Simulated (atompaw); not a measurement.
## Cutoff test, P, PAW (atompaw)

atompaw 4.2.0.5 input, output lines left out:

```
P 15
GGA-PBESOL scalarrelativistic loggrid 1500 logderivrange -4 5 226
3 3 0 0 0 0
3 1 2
0 0 0
c
c
v
c
v
2
1.95 1.80 1.45 1.72
y
2.9
n
y
0.05
n
y
0.15
y
2.35
n
custom polynom gramschmidtortho sinc
3 1 ultrasoft
1.95
1.35
1.95
1.95
1.95
1.95
```

The pseudo-atom Hamiltonian at the reference potential is diagonalised in spherical Bessel functions j_l(qr) that vanish at 20 bohr, with q² up to the cutoff. All-electron valence levels (Ry): 3s -1.7072, 3p -1.0423.

Question: How do the lowest levels (Ry) of each channel move with the cutoff, and are there ghosts?

Answer:

```csv
cutoff (Ry),s #1,s #2,p #1,d #1,f #1,f #2,Σ f·Δε (mRy)
8,-1.6979,-0.3419,-1.0350,-0.2547,-0.0499,0.0486,33.1
10,-1.7037,-0.3480,-1.0405,-0.2643,-0.0499,0.0486,10.5
12,-1.7062,-0.3514,-1.0420,-0.2717,-0.0499,0.0486,2.7
15,-1.7070,-0.3531,-1.0422,-0.2763,-0.0499,0.0486,0.6
18,-1.7072,-0.3542,-1.0422,-0.2790,-0.0499,0.0486,0.3
21,-1.7072,-0.3544,-1.0422,-0.2794,-0.0499,0.0486,0.2
400,-1.7072,-0.3546,-1.0423,-0.2796,-0.0499,0.0486,0.0
```

Result: no extra level below or beside the all-electron valence levels (s, p, d, f tested); 10 mRy is reached at 12 Ry and 1 mRy at 15 Ry.

Time and hardware: the atompaw run behind this took 1.2 s of wall time on one thread (processor not recorded).
